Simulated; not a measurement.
Consider the ligand exchange at the In–N bond: `C[O][InH][NH2]` + HCl → `C[O][InH][Cl]` + NH₃.

Calculated with an electronic-structure code (gas phase, PBE0-D4/def2-TZVP geometries, no zero-point term in ΔE). CCSD(T)/CBS is the MP2 limit (def2-TZVPP, def2-QZVPP) plus CCSD(T) − MP2 in def2-TZVPP, frozen cores. This one scheme is used for every species. DFT in def2-TZVPP. HSE06 is defined as in plane-wave codes. Elements past krypton have def2 core potentials. For In outer-core shells are correlated without core-valence functions, which leaves a few kJ/mol of doubt a bond. One conformer a species, not always the lowest.

`C[O][InH][NH2]`:

Cartesian coordinates in Å:
```
C 0.044 1.690 -0.001
O -0.772 0.911 0.826
In -0.730 -1.077 0.755
N 0.674 -1.689 -0.545
H -0.189 1.566 -1.070
H -0.109 2.748 0.241
H 1.116 1.477 0.129
H -1.718 -1.951 1.814
H 1.007 -1.046 -1.246
H 0.676 -2.630 -0.904
```

HCl:

```xyz
2

Cl   -0.631   -0.092    0.048
H     0.631    0.092   -0.048
```

`C[O][InH][Cl]`:

Cartesian coordinates in Å:
```
C -0.273 0.753 -1.046
O -0.459 0.733 0.348
In 0.177 -0.702 1.525
Cl 1.270 -2.342 0.278
H 0.269 -0.120 -1.428
H -1.247 0.791 -1.547
H 0.289 1.650 -1.331
H -0.026 -0.763 3.200
```

NH₃:

Z-matrix (Å, degrees):
```
N
H 1 1.013
H 1 1.013 2 107.1
H 1 1.013 2 107.1 3 -114.5
```

CCSD(T)/CBS gives -113.2 kJ/mol.

Problem. Another level gave -115.9 kJ/mol. Which?
A. PBE/def2-TZVPP
B. B97M-V/def2-TZVPP
C. HSE06-D4/def2-TZVPP
D. LDA (SPW92)/def2-TZVPP

Solution. A. PBE -115.9, HSE06-D4 -120.1, LDA (SPW92) -108.4, B97M-V -126.0 kJ/mol.

Largest T1 diagnostic among the species: 0.016.

At CCSD(T), def2-SVP lies −4.9 kJ/mol from the extrapolated value and def2-TZVPP +2.1 kJ/mol. In def2-TZVPP, CCSD(T) changes the Hartree–Fock value by +22.7 kJ/mol (the triples alone add +1.6 kJ/mol) and MP2 changes it by +22.1 kJ/mol.

CCSD(T)/CBS has its own doubt, a few kJ/mol and more with outer-core shells, so smaller differences from it don't rank the levels.

Wall-clock times of runs on species here (2 to 10 atoms): PBE0-D4/def2-TZVPP single point (4 runs), 0.2 to 4 s each; B97M-V/def2-TZVPP single point (4 runs), 0.7 to 14 s each; PBE0-D4/def2-TZVP relaxation (4 runs), 0.65 to 37 s each; PBE0-D4/def2-TZVP vibrational analysis (4 runs), 1.5 s to 2.7 min each. They ran on 2 to 4 threads of AMD EPYC 7R13 or AMD EPYC 9R45 (where recorded). Some hosts were shared with other jobs. The program was a development build.
